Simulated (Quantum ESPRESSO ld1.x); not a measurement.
Input (ld1.x (Quantum ESPRESSO 7.5)):

```
 &input
    zed=90.0,
    iswitch=1,
    rel=2,
    dft='HCTH',
    config='[Xe] 4f14 5d10 5f1 6s1.75 6p6 6d1 7d0.25',
    rel_dist='energy',
    lsmall=.true.,
    prefix='ld1',
    max_out_wfc=37,
    file_charge='ld1.rho',
 /
```

Command: `OMP_NUM_THREADS=1 ld1.x < ld1.in > ld1.out`

Output (excerpt):

```
     Program LD1 v.7.5 starts

     --------------------------- All-electron run ----------------------------

     dirac relativistic calculation

     atomic number is 90.00
     dft =HCTH   lsd =0 sic =0 latt =0  beta=0.20 tr2=1.0E-14
     Exchange-correlation= HCTH
                           (   0   0   5   5   0   0   0)
     mesh =2139 r(mesh) =  99.90206 a.u. xmin = -8.00 dx = 0.00800
     1 Ry =  13.60569312 eV, c = 137.03599908

     n l j   nl                  e(Ry)          e(Ha)          e(eV)
     Spin orbit split results
     1 0 0.5 1S 1( 2.00)     -8070.3056     -4035.1528   -109802.1013
     2 0 0.5 2S 1( 2.00)     -1496.6837      -748.3419    -20363.4197
     2 1 0.5 2P 1( 2.00)     -1442.1639      -721.0819    -19621.6392
     2 1 1.5 2P 1( 4.00)     -1189.7971      -594.8985    -16188.0139
     3 0 0.5 3S 1( 2.00)      -375.8768      -187.9384     -5114.0643
     3 1 0.5 3P 1( 2.00)      -351.1611      -175.5805     -4777.7897
     3 1 1.5 3P 1( 4.00)      -293.3189      -146.6595     -3990.8071
     4 0 0.5 4S 1( 2.00)       -95.1585       -47.5793     -1294.6975
     4 1 0.5 4P 1( 2.00)       -84.1088       -42.0544     -1144.3590
     4 1 1.5 4P 1( 4.00)       -69.1711       -34.5856      -941.1212
     3 2 1.5 3D 1( 4.00)      -253.9922      -126.9961     -3455.7400
     3 2 2.5 3D 1( 6.00)      -242.1051      -121.0526     -3294.0083
     5 0 0.5 5S 1( 2.00)       -21.5941       -10.7971      -293.8027
     5 1 0.5 5P 1( 2.00)       -17.3838        -8.6919      -236.5184
     5 1 1.5 5P 1( 4.00)       -13.9514        -6.9757      -189.8185
     4 2 1.5 4D 1( 4.00)       -51.5054       -25.7527      -700.7673
     4 2 2.5 4D 1( 6.00)       -48.7376       -24.3688      -663.1084
     4 3 2.5 4F 1( 6.00)       -25.5161       -12.7581      -347.1644
     4 3 3.5 4F 1( 8.00)       -24.8084       -12.4042      -337.5356
     5 2 1.5 5D 1( 4.00)        -7.8056        -3.9028      -106.1999
     5 2 2.5 5D 1( 6.00)        -7.3009        -3.6504       -99.3338
     5 3 2.5 5F 1( 1.00)        -1.1752        -0.5876       -15.9897
     5 3 3.5 5F 1( 0.00)        -1.1279        -0.5639       -15.3452
     6 0 0.5 6S 1( 1.75)        -4.2444        -2.1222       -57.7477
     6 1 0.5 6P 1( 2.00)        -3.0437        -1.5219       -41.4117
     6 1 1.5 6P 1( 4.00)        -2.4742        -1.2371       -33.6638
     6 2 1.5 6D 1( 1.00)        -1.1204        -0.5602       -15.2443
     6 2 2.5 6D 1( 0.00)        -1.0734        -0.5367       -14.6042
     7 2 1.5 7D 1( 0.25)        -0.4700        -0.2350        -6.3946
     7 2 2.5 7D 1( 0.00)        -0.4600        -0.2300        -6.2591
     Averaged results
     1 0     1S 1( 2.00)     -8070.3056     -4035.1528   -109802.1013
     2 0     2S 1( 2.00)     -1496.6837      -748.3419    -20363.4197
     2 1     2P 1( 6.00)     -1273.9193      -636.9597    -17332.5557
     3 0     3S 1( 2.00)      -375.8768      -187.9384     -5114.0643
     3 1     3P 1( 6.00)      -312.5996      -156.2998     -4253.1346
     4 0     4S 1( 2.00)       -95.1585       -47.5793     -1294.6975
     4 1     4P 1( 6.00)       -74.1504       -37.0752     -1008.8671
     3 2     3D 1(10.00)      -246.8600      -123.4300     -3358.7010
     5 0     5S 1( 2.00)       -21.5941       -10.7971      -293.8027
     5 1     5P 1( 6.00)       -15.0955        -7.5478      -205.3851
     4 2     4D 1(10.00)       -49.8447       -24.9224      -678.1720
     4 3     4F 1(14.00)       -25.1117       -12.5559      -341.6622
     5 2     5D 1(10.00)        -7.5028        -3.7514      -102.0802
     5 3     5F 1( 1.00)        -1.1482        -0.5741       -15.6214
     6 0     6S 1( 1.75)        -4.2444        -2.1222       -57.7477
     6 1     6P 1( 6.00)        -2.6641        -1.3320       -36.2465
     6 2     6D 1( 1.00)        -1.0922        -0.5461       -14.8602
     7 2     7D 1( 0.25)        -0.4640        -0.2320        -6.3133

     final scf error:  4.8E-15 reached in  28 iterations

     Etot =  -53100.459335 Ry,  -26550.229668 Ha, -722468.554408 eV

     Ekin =   64397.322952 Ry,   32198.661476 Ha,  876170.214030 eV
     Encl = -136370.814544 Ry,  -68185.407272 Ha,-1855419.453619 eV
     Eh   =   19822.276211 Ry,    9911.138105 Ha,  269695.807121 eV
     Exc  =    -949.243954 Ry,    -474.621977 Ha,  -12915.121940 eV

     normalization and overlap integrals

     s(1S/1S) =  1.000000  <r> =   0.0141  <r2> =    0.0003  r(max) =   0.0085
     s(2S/2S) =  1.000000  <r> =   0.0584  <r2> =    0.0041  r(max) =   0.0500
     s(2P/2P) =  1.000000  <r> =   0.0475  <r2> =    0.0028  r(max) =   0.0366
     s(2P/2P) =  1.000000  <r> =   0.0574  <r2> =    0.0040  r(max) =   0.0447
     s(3S/3S) =  1.000000  <r> =   0.1520  <r2> =    0.0266  r(max) =   0.1414
     s(3P/3P) =  1.000000  <r> =   0.1430  <r2> =    0.0240  r(max) =   0.1316
     s(3P/3P) =  1.000000  <r> =   0.1609  <r2> =    0.0301  r(max) =   0.1484
     s(4S/4S) =  1.000000  <r> =   0.3313  <r2> =    0.1240  r(max) =   0.3148
     s(4P/4P) =  1.000000  <r> =   0.3300  <r2> =    0.1241  r(max) =   0.3123
     s(4P/4P) =  1.000000  <r> =   0.3661  <r2> =    0.1523  r(max) =   0.3465
     s(3D/3D) =  1.000000  <r> =   0.1389  <r2> =    0.0226  r(max) =   0.1149
     s(3D/3D) =  1.000000  <r> =   0.1442  <r2> =    0.0243  r(max) =   0.1186
     s(5S/5S) =  1.000000  <r> =   0.6971  <r2> =    0.5434  r(max) =   0.6625
     s(5P/5P) =  1.000000  <r> =   0.7277  <r2> =    0.5948  r(max) =   0.6785
     s(5P/5P) =  1.000000  <r> =   0.8071  <r2> =    0.7311  r(max) =   0.7529
     s(4D/4D) =  1.000000  <r> =   0.3638  <r2> =    0.1526  r(max) =   0.3329
     s(4D/4D) =  1.000000  <r> =   0.3747  <r2> =    0.1617  r(max) =   0.3438
     s(4F/4F) =  1.000000  <r> =   0.3667  <r2> =    0.1580  r(max) =   0.2929
     s(4F/4F) =  1.000000  <r> =   0.3722  <r2> =    0.1626  r(max) =   0.2977
     s(5D/5D) =  1.000000  <r> =   0.9130  <r2> =    0.9473  r(max) =   0.8222
     s(5D/5D) =  1.000000  <r> =   0.9417  <r2> =    1.0079  r(max) =   0.8421
     s(5F/5F) =  1.000000  <r> =   1.5755  <r2> =    3.0562  r(max) =   1.1413
     s(5F/5F) =  1.000000  <r> =   1.6174  <r2> =    3.2285  r(max) =   1.1690
     s(6S/6S) =  1.000000  <r> =   1.5434  <r2> =    2.6578  r(max) =   1.4165
     s(6P/6P) =  1.000000  <r> =   1.7242  <r2> =    3.3330  r(max) =   1.5468
     s(6P/6P) =  1.000000  <r> =   1.9417  <r2> =    4.2266  r(max) =   1.7440
     s(6D/6D) =  1.000000  <r> =   2.7594  <r2> =    8.7014  r(max) =   2.3076
     s(6D/6D) =  1.000000  <r> =   2.8627  <r2> =    9.3617  r(max) =   2.3826
     s(7D/7D) =  1.000000  <r> =   6.6156  <r2> =   48.9017  r(max) =   6.2226
     s(7D/7D) =  1.000000  <r> =   6.7505  <r2> =   50.9377  r(max) =   6.4250

     ------------------------ End of All-electron run ------------------------
```

Run on one thread of a shared host, so times are rough (Intel(R) Xeon(R) Processor @ 2.60GHz): 0.85 s of CPU time, 1.7 s wall, 28 iterations on 2139 mesh points.
